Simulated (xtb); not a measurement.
xtb input (GFN1-xTB):

```bash
xtb mol.xyz --gfn 1 --opt tight --chrg 0 --uhf 1
```
mol.xyz:
```
3

Sb    -0.01602737    -0.01947852     0.03811055
H     -0.53320809     1.26927154    -0.97307230
H      1.35060378    -0.27586713    -0.97056559
```

Output:

```
-----------------------------------------------------------
     |                   =====================                   |
     |                           x T B                           |
     |                   =====================                   |
     |                         S. Grimme                         |
     |          Mulliken Center for Theoretical Chemistry        |
     |                    University of Bonn                     |
      -----------------------------------------------------------

   xtb is free software: you can redistribute it and/or modify it under
   the terms of the GNU Lesser General Public License as published by
   the Free Software Foundation, either version 3 of the License, or
   (at your option) any later version.

   xtb is distributed in the hope that it will be useful,
   but WITHOUT ANY WARRANTY; without even the implied warranty of
   MERCHANTABILITY or FITNESS FOR A PARTICULAR PURPOSE.  See the
   GNU Lesser General Public License for more details.

   Cite this work as:
   * C. Bannwarth, E. Caldeweyher, S. Ehlert, A. Hansen, P. Pracht,
     J. Seibert, S. Spicher, S. Grimme, WIREs Comput. Mol. Sci., 2020, 11,
     e01493. DOI: 10.1002/wcms.1493

   for GFN2-xTB:
   * C. Bannwarth, S. Ehlert and S. Grimme., J. Chem. Theory Comput., 2019,
     15, 1652-1671. DOI: 10.1021/acs.jctc.8b01176
   for GFN1-xTB:
   * S. Grimme, C. Bannwarth, P. Shushkov, J. Chem. Theory Comput., 2017,
     13, 1989-2009. DOI: 10.1021/acs.jctc.7b00118
   for GFN0-xTB:
   * P. Pracht, E. Caldeweyher, S. Ehlert, S. Grimme, ChemRxiv, 2019, preprint.
     DOI: 10.26434/chemrxiv.8326202.v1
   for GFN-FF:
   * S. Spicher and S. Grimme, Angew. Chem. Int. Ed., 2020, 59, 15665-15673.
     DOI: 10.1002/anie.202004239

   for ALPB and GBSA implicit solvation:
   * S. Ehlert, M. Stahn, S. Spicher, S. Grimme, J. Chem. Theory Comput.,
     2021, 17, 4250-4261. DOI: 10.1021/acs.jctc.1c00471

   for ddCOSMO and CPCM-X implicit solvation:
   * M. Stahn, S. Ehlert, S. Grimme, J. Phys. Chem. A,
     2023, XX, XXXX-XXXX. DOI: 10.1021/acs.jpca.3c04382

   for DFT-D4:
   * E. Caldeweyher, C. Bannwarth and S. Grimme, J. Chem. Phys., 2017,
     147, 034112. DOI: 10.1063/1.4993215
   * E. Caldeweyher, S. Ehlert, A. Hansen, H. Neugebauer, S. Spicher,
     C. Bannwarth and S. Grimme, J. Chem. Phys., 2019, 150, 154122.
     DOI: 10.1063/1.5090222
   * E. Caldeweyher, J.-M. Mewes, S. Ehlert and S. Grimme, Phys. Chem. Chem. Phys.
     2020, 22, 8499-8512. DOI: 10.1039/D0CP00502A

   for sTDA-xTB:
   * S. Grimme and C. Bannwarth, J. Chem. Phys., 2016, 145, 054103.
     DOI: 10.1063/1.4959605

   in the mass-spec context:
   * V. Asgeirsson, C. Bauer and S. Grimme, Chem. Sci., 2017, 8, 4879.
[...]
        13                          0.3887295              10.5779
      -------------------------------------------------------------
                  HL-Gap            0.1168421 Eh            3.1794 eV
             Fermi-level           -0.3166851 Eh           -8.6174 eV

 SCC (total)                   0 d,  0 h,  0 min,  0.001 sec
 SCC setup                      ...        0 min,  0.000 sec (  4.682%)
 Dispersion                     ...        0 min,  0.000 sec (  1.702%)
 classical contributions        ...        0 min,  0.000 sec (  0.343%)
 integral evaluation            ...        0 min,  0.000 sec ( 40.723%)
 iterations                     ...        0 min,  0.000 sec ( 17.921%)
 molecular gradient             ...        0 min,  0.000 sec ( 29.205%)
 printout                       ...        0 min,  0.000 sec (  4.600%)

         :::::::::::::::::::::::::::::::::::::::::::::::::::::
         ::                     SUMMARY                     ::
         :::::::::::::::::::::::::::::::::::::::::::::::::::::
         :: total energy              -3.532674106940 Eh    ::
         :: gradient norm              0.000030120289 Eh/a0 ::
         :: HOMO-LUMO gap              3.179435594292 eV    ::
         ::.................................................::
         :: SCC energy                -3.539343665731 Eh    ::
         :: -> electrostatic           0.005136328972 Eh    ::
         :: repulsion energy           0.007042290776 Eh    ::
         :: dispersion energy         -0.000372731985 Eh    ::
         :: halogen bond corr.         0.000000000000 Eh    ::
         :: add. restraining           0.000000000000 Eh    ::
         :: total charge              -0.000000000000 e     ::
         :::::::::::::::::::::::::::::::::::::::::::::::::::::

           -------------------------------------------------
          |                Property Printout                |
           -------------------------------------------------

    * Orbital Energies and Occupations

         #    Occupation            Energy/Eh            Energy/eV
      -------------------------------------------------------------
         1        2.0000           -0.8188619             -22.2824
         2        2.0000           -0.4529634             -12.3258
         3        2.0000           -0.4334944             -11.7960
         4        1.0000           -0.3166960              -8.6177 (HOMO)
         5                         -0.1998539              -5.4383 (LUMO)
         6                         -0.1549731              -4.2170
         7                         -0.1183879              -3.2215
         8                         -0.1183879              -3.2215
         9                         -0.1183879              -3.2215
        10                         -0.0608892              -1.6569
        11                         -0.0452932              -1.2325
        12                          0.2090145               5.6876
        13                          0.3887295              10.5779
      -------------------------------------------------------------
                  HL-Gap            0.1168421 Eh            3.1794 eV
             Fermi-level           -0.3166851 Eh           -8.6174 eV

  Mulliken/CM5 charges         n(s)   n(p)   n(d)
     1Sb    0.17881  0.08897   1.953  2.805  0.063
     2H    -0.08940 -0.04448   1.089  0.000  0.000
     3H    -0.08940 -0.04448   1.089  0.000  0.000

Wiberg/Mayer (AO) data.
largest (>0.10) Wiberg bond orders for each atom

 ---------------------------------------------------------------------------
     #   Z sym  total        # sym  WBO       # sym  WBO       # sym  WBO
 ---------------------------------------------------------------------------
     1  51 Sb   1.981 --     2 H    0.991     3 H    0.991
     2   1 H    0.993 --     1 Sb   0.991
     3   1 H    0.993 --     1 Sb   0.991
 ---------------------------------------------------------------------------

Topologies differ in total number of bonds
Writing topology from bond orders to xtbtopo.mol

 dipole moment from electron density (au)
     X       Y       Z
  -0.3004  -0.3651   0.7144  total (Debye):    2.178

           -------------------------------------------------
          |                Geometry Summary                 |
           -------------------------------------------------

      molecular mass/u    :      123.7756652
   center of mass at/Å    :       -0.0128415      -0.0156067       0.0305352
  moments of inertia/u·Å² :        0.2817567E+01   0.2987837E+01   0.5805404E+01
rotational constants/cm⁻¹ :        0.5983045E+01   0.5642086E+01   0.2903783E+01

 * 2 selected distances

     #   Z          #   Z                                           value/Å
     1  51 Sb       2   1 H                                       1.7042221 (min)
     1  51 Sb       3   1 H                                       1.7042221 (max)

 * 1 distinct bonds (by element types)

   Z      Z             #   av. dist./Å        max./Å        min./Å
   1 H   51 Sb          2     1.7042221     1.7042221     1.7042221
Note: The following floating-point exceptions are signalling: IEEE_DENORMAL
normal termination of xtb

optimized geometry written to: xtbopt.xyz

           -------------------------------------------------
          | TOTAL ENERGY               -3.532674106940 Eh   |
          | GRADIENT NORM               0.000030120289 Eh/α |
          | HOMO-LUMO GAP               3.179435594292 eV   |
           -------------------------------------------------

------------------------------------------------------------------------
------------------------------------------------------------------------
 total:
 SCF:
 ANC optimizer:
```
